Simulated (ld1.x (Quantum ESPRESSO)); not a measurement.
## PBEsol ultrasoft dataset for Fr (Z = 87), scalar-relativistic all-electron reference.

ld1.x (Quantum ESPRESSO) 7.5 was run on this input:

```
&input
   title='Fr', zed=87., rel=1, dft='PBESOL', iswitch=3,
   config='[Rn] 6d0 7s0 7p1',
   nld=3, rlderiv=5.05, eminld=-2.0, emaxld=5.0, deld=0.02
 /
 &inputp
   pseudotype=3, tm=.true., lloc=-1, rcloc=4.35,
   nlcc=.true., rcore=3.10,
   which_augfun='PSQ', rmatch_augfun=2.35,
   file_pseudopw='Fr.UPF', file_wfcaegen='ae.wfc', file_wfcncgen='nc.wfc', file_beta='beta', file_chi='chi', file_wfcusgen='us.wfc'
 /
6
7S  1  0   0.00   0.00  3.00  3.85  0.0
7S  1  0   0.00   0.15  3.00  3.85  0.0
7P  2  1   1.00   0.00  4.25  4.65  0.0
7P  2  1   0.00   1.70  4.25  4.65  0.0
6D  3  2   0.00   0.00  4.00  4.35  0.0
6D  3  2   0.00   4.55  4.00  4.35  0.0
 &test
   configts(1)='6d0 7s0 7p1'
 /
```

Command:

```bash
ld1.x < Fr.in > Fr.out
```

The program printed (shortened: banner, matrices, multipoles, cross overlaps and the repeated all-electron block are left out):

```
[... start of the log left out ...]
      Matching radius rcloc =   4.3500

      Local pseudo, rcloc= 4.302 Estimated cut-off energy=     3.47 Ry

      Computing core charge for nlcc:

       r > 3.11 : true rho core
       r < 3.11 : rho core = a sin(br)/r    a=   1.01  b=   0.86

      Integrated core pseudo-charge :   4.69
      Wfc-us  7S rcutus= 3.893  Estimated cut-off energy=     8.00 Ry
      Wfc-us  7S rcutus= 3.893  Estimated cut-off energy=     3.26 Ry
      Wfc-us  7P rcutus= 4.637  Estimated cut-off energy=     7.77 Ry
      Wfc-us  7P rcutus= 4.637  Estimated cut-off energy=     6.55 Ry
      Wfc-us  6D rcutus= 4.302  Estimated cut-off energy=     6.04 Ry
      Wfc-us  6D rcutus= 4.302  Estimated cut-off energy=    11.62 Ry

     Q pseudized with Bessel functions
     Expected ecutrho=      88.5329 due to l1=  2   l2=  2

       Warning: n=2, l=1 expected 0 nodes, found 1
       Setting wfc to zero for this iteration
       (This warning will only be printed once per wavefunction)

       Zero norm: self consistency problem; state:  3 (l=  1, j=0.0)

     ------------------- End of pseudopotential generation -------------------

     Computing logarithmic derivative in   5.02971

 %%%%%%%%%%%%%%%%%%%%%%%%%%%%%%%%%%%%%%%%%%%%%%%%%%%%%%%%%%%%%%%%%%%%%%%%%%%%%%
     Error in routine chargeps (1):
     negative rho
 %%%%%%%%%%%%%%%%%%%%%%%%%%%%%%%%%%%%%%%%%%%%%%%%%%%%%%%%%%%%%%%%%%%%%%%%%%%%%%

     stopping ...
```

The run stopped because the pseudo-density turned negative during the self-consistent test, most likely because a state had been found with a wrong node count and its wave set to zero before.

The run took about 0.77 s on one core of a shared server CPU.
